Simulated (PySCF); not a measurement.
# Computed data sheet: `C(/C)=C(\Cl)[SiH2][SiH3]`

C3H9ClSi2.
Atom-mapped SMILES: `[CH3:1]/[CH:2]=[C:3](/[Cl:4])[SiH2:5][SiH3:6]` (hydrogens: H7, H8, H9 on C1; H10 on C2; H11, H12 on Si5; H13, H14, H15 on Si6)

Among its groups: C=C double bond, C–Cl bond, Si–H bond and C–Si bond.

GFN2-xTB geometry:

```yaml
Point_group_of_the_GFN2-xTB_geometry: C1
Rotational_constants_A_B_C_of_the_GFN2-xTB_geometry: 1.940, 1.208, 0.886 GHz
```

CAM-B3LYP/def2-SVPD ground state and vertical TDDFT (core frozen in the response) (PySCF):

```yaml
Dipole_moment: 2.04 D
HOMO_energy: -8.45 eV
LUMO_energy: 0.49 eV
HOMO–LUMO_gap: 8.94 eV
Lowest_singlet_excitation: 6.12 eV (203 nm, f = 0.239)
Strongest_line_among_the_8_lowest_singlet_transitions: S1 at 6.12 eV (203 nm, f = 0.239)
Lowest_triplet_excitation_Tamm–Dancoff: 3.94 eV
Static_isotropic_polarisability: 108.0 au
Electronic_spatial_extent_⟨r²⟩_about_the_centre_of_nuclear_charge: 1394 bohr²
```

PBE0/pcSseg-1 ground state and GIAO shieldings, non-relativistic (PySCF):

```yaml
Lowest_Hirshfeld_atomic_charge: -0.11 e on C1
Highest_Hirshfeld_atomic_charge: +0.23 e on Si5
13C_chemical_shifts_computed_TMS_as_zero_by_class: 150.0 (C2), 136.0 (C3), 21.7 (C1) ppm
1H_chemical_shifts_computed_TMS_as_zero_by_class: 6.74 (H10), 4.51 (H11/H12), 3.49 (H13/H14/H15), 1.97 (H7/H8/H9) ppm
Isotropic_shieldings_of_nuclei_other_than_C_and_H_by_class: 428 (Si5), 467 (Si6), 673 (Cl4) ppm
Mayer_bond_orders_between_heavy_atoms: C1–C2 1.07, C2–C3 1.84, C3–Cl4 1.02, C3–Si5 0.79, Si5–Si6 0.91
```

Monoisotopic mass from the formula: 135.9931 u.

The rotational constants make it an asymmetric top with κ = (2B − A − C)/(A − C) = -0.39, nearer the prolate limit (−1). The vertical singlet–triplet gap S1 − T1 is 2.18 eV (TDDFT singlet less Tamm–Dancoff triplet; S1: HOMO→LUMO, weight 0.79; T1: HOMO→LUMO, weight 0.82). The largest Löwdin shares of the HOMO are 0.27 on Cl4, 0.26 on C3, 0.26 on C2 and 0.06 on C1. With B = h/(8π²I), that is 505.379 GHz u Å² over I, the principal moments of inertia are 260.5, 418.4 and 570.3 u Å² (most abundant isotopes); the inertial defect Ic − Ia − Ib is -108.6 u Å² (zero for a rigid planar frame, negative otherwise).

Geometry: GFN2-xTB, one conformer, isolated molecule. NMR classes are plain means over equivalent atoms (diastereotopic ones count apart unless rotation or inversion swaps them), as if these changed places fast; in this geometry the members of some classes differ.

Conformer computed: `[CH3:1]/[CH:2]=[C:3](/[Cl:4])[SiH2:5][SiH3:6]`: C2–C3–Si5–Si6 89°.

Wall time of the runs with 15 atoms in the input: PBE0/pcSseg-1 NMR shielding, 19 s on one thread of Arm Neoverse V2; TDDFT CAM-B3LYP/def2-SVPD, 46 s on one thread of Arm Neoverse V1. The times give a sense of scale, and aren't a controlled comparison. The hosts were shared with other jobs.
